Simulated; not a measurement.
The numbers below are computed, except where a source is named.
No I, 102 electrons, occupied as [Xe] 4f14 5d10 5f14 6s1 6p6 7s2 7p1 (not the ground configuration). Code: a radial shooting solver on a logarithmic mesh with Libxc functionals. Model: non-relativistic Kohn-Sham, PBE, spin-polarised, spherical densities, point nucleus; open shells are filled with parallel spins first (spin-orbit coupling, left out, can overturn this in heavy ions); relativity is left out, which matters for an element this heavy.

Local quantities along the radius. ELF = 1/(1 + alpha^2) is the electron localisation function; alpha = (tau - tau_W)/tau_unif compares the Pauli kinetic energy density with that of the uniform gas (summed over spins); s = |grad rho|/(2 (3 pi^2)^(1/3) rho^(4/3)) is the reduced gradient; r v_xc is r times the local exchange-correlation potential of spin up (hartree bohr).

r (bohr)     ELF    alpha       s    r v_xc
0.0004924  0.999  0.02355  0.3723  -0.07801
0.0006835  0.999  0.02482  0.3771  -0.09408
0.0009565  0.999  0.02675  0.3841   -0.1163
0.001328   0.999  0.02961  0.3937   -0.1452
0.001858   0.999  0.03427  0.4078   -0.1838
0.002579   0.998  0.04181  0.4275   -0.2317
0.003609   0.997  0.05559  0.4567   -0.2916
0.005011   0.993  0.08184  0.4978   -0.3586
0.006956   0.981   0.1390  0.5556   -0.4281
0.009733   0.924   0.2861  0.6299   -0.4908
0.01351    0.696   0.6615  0.6772   -0.5327
0.01891    0.370    1.304  0.5590   -0.5606
0.02625    0.407    1.207  0.3102   -0.6499
0.03673    0.666   0.7086  0.2857   -0.8282
0.05099    0.646   0.7405  0.4000   -0.9303
0.07078    0.400    1.225  0.3540   -0.9560
0.09904    0.560   0.8859  0.2221    -1.148
0.1375     0.615   0.7915  0.3720    -1.264
0.1924     0.355    1.348  0.2599    -1.230
0.2671     0.686   0.6771  0.2482    -1.519
0.3737     0.481    1.040  0.5692    -1.361
0.5188     0.382    1.272  0.1898    -1.313
0.7202     0.693   0.6650  0.3618    -1.522
1.008      0.411    1.196  0.5725    -1.315
1.399      0.432    1.146  0.6073    -1.219
1.958      0.406    1.210   1.033   -0.9941
2.718      0.082    3.340   1.143   -0.6975
3.803      0.607   0.8040  0.6622   -0.8538
5.279      0.817   0.4733   1.352   -0.8273
7.329      0.389    1.254   2.980   -0.5430
10.26      0.034    5.340   7.883   -0.3971
14.24      0.001    38.56   29.34   -0.1710

On this mesh the ELF has minima near r = 0.022, 0.071, 0.19, 0.44, 1.2, 2.7 bohr, which separate the shells, and maxima near 0.043 (0.70), 0.12 (0.66), 0.32 (0.70), 0.72 (0.69), 1.7 (0.49), 4.5 (0.83).

Self-consistent cycle (total energy in hartree, residual of the potential): 1: -32792.00511, 5e+00; 2: -32792.72635, 4e+00; 3: -32793.05272, 3e-01; 4: -32793.06335, 1e-01; 5: -32793.06476, 2e-02; 6: -32793.06472, 2e-02; 7: -32793.06484, 3e-03; 8: -32793.06484, 2e-04; 9: -32793.06484, 2e-05; 10: -32793.06484, 7e-06; 11: -32793.06484, 4e-06; 12: -32793.06484, 2e-07; 13: -32793.06484, 9e-08; 14: -32793.06484, 2e-09.

Run time: the run behind this took 0.39 s on one thread (processor not recorded).
